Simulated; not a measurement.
Isolated molecules relaxed with PBE0-D4/def2-TZVP; ΔE leaves out vibrations. CCSD(T)/CBS adds triple-zeta CCSD(T) − MP2 to the extrapolated MP2 energy (def2 sets, frozen cores). For Ge outer-core shells are correlated without core-valence functions, which leaves a few kJ/mol of doubt a bond. Scalar relativity is left out up to krypton. Each species was taken in one conformer, which may not be the lowest.

Consider the formal exchange of groups at a Ge–Si bond: `[BH2][GeH2][SiH2][SiH3]` + `COCC=N` → `[BH2][GeH2][O]C` + `N=CC[SiH2][SiH3]`.

```csv
level,ΔE (eV)
HF/def2-TZVPP,-0.79
SCS-MP2/def2-QZVPP,-0.79
```

(1) What does CCSD(T)/CBS give? (Estimate.)

Largest T1 diagnostic among the species: 0.013.

Results:

(1) Computed: -0.68 eV. The listed levels differ from it by -0.11, -0.11 eV.

CCSD(T)/CBS has its own doubt, a few kJ/mol and more with outer-core shells, so smaller differences from it don't rank the levels.

Wall-clock times of runs on species here (11 to 14 atoms): PBE0-D4/def2-TZVPP single point (4 runs), 2.4 to 4.8 s each; CCSD(T)/def2-TZVPP single point (4 runs), 2.8 to 14 min each. They ran on 4 threads of Arm Neoverse V1. The hosts were shared with other jobs. The program was a development build.
